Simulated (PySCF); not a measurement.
Computed with PySCF with PBE0-D4/def2-TZVP. All species are isolated molecules in the gas phase. One relaxed conformer stands for a flexible species; it need not be the lowest. Excitations are Tamm–Dancoff values on a coarser integration grid. The basis has no diffuse functions, so Rydberg states are missing or too high.

Reference species (SMILES): `N[SiH2][SiH2]N` (neutral, multiplicity 1).

The HOMO is -7.08 eV and the S1–T1 gap (TDA) is 0.47 eV.

Changed species: `[SiH2](N)N[SiH3]`.

Q: Predict the effect on the HOMO and S1–T1 gap (TDA).

A: the HOMO decreases by 0.27 eV, to -7.35 eV; the S1–T1 gap (TDA) falls by 0.11 eV, to 0.36 eV.
